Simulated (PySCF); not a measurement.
Intended: H₄F₂Ga₂, singlet, at a GFN2-xTB geometry (such geometries of metal compounds can be far from the true shape), WB97X/STO-3G run with PySCF.

Here is a job for PySCF.
```python
from pyscf import gto, scf, dft

mol = gto.Mole()
mol.atom = '''
Ga
Ga 1 3.129036
F  1 1.997117 2 38.428141
H  1 1.530217 3 107.720639 2 -104.685791
H  1 1.530217 4 134.272867 3 139.270238
F  2 1.997117 3 76.856282 1 0.000000
H  2 1.530217 6 107.720638 1 -104.685790
H  2 1.530217 7 134.272867 6 139.270238
'''
mol.basis = 'sto-3g'
mol.verbose = 4
mol.charge = 1
mol.build()

mf = dft.RKS(mol)
mf.xc = 'wb97x'
mf.kernel()
mf.analyze()
```

The log (banner, timings and long lists left out):

```
Traceback (most recent call last):
  File "input.py", line 17, in <module>
  File "site-packages/pyscf/gto/mole.py", line 2604, in build
  File "site-packages/pyscf/gto/mole.py", line 2392, in nelec
RuntimeError: Electron number 83 and spin 0 are not consistent
Note mol.spin = 2S = Nalpha - Nbeta, not 2S+1
```

**Question.** Find the mistake and give the fix.

**Answer.** The charge was typed as 1. The program stops before any SCF cycle: `RuntimeError: Electron number 83 and spin 0 are not consistent`. Mend: charge=0.
```diff
 mol.basis = 'sto-3g'
-mol.charge = 1
 mol.build()
```
The mended run converges to -4003.80105 Eh.
